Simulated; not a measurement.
Task: Spin polarisation of the 4s1 shell in K. Start: [Ar] 4s(up 0.5, down 0.5); electrons of 4s are moved from spin down to spin up, other shells keep equal spins. All-electron calculation, scalar-relativistic Kohn-Sham, PBEsol, spin-polarised, spherical densities, finite nucleus; Fermi nuclear charge, rms radius of each element as measured or else 0.836 A^(1/3) + 0.57 fm. Program: a radial shooting solver on a logarithmic mesh with Libxc functionals. Estimate the energy gained and the exchange splitting at a moment of 0.75 Bohr magnetons.

Result: At moment 0.75 the spin-polarisation energy is -0.098 eV and the 4s exchange splitting 0.512 eV, that is 0.683 eV per Bohr magneton; E = -I m^2/4 would give I = 0.697 eV.

Run times: of two timed runs behind this, the shorter needed 0.09 s of wall time and the longer 0.11 s, on one thread (processor not recorded).
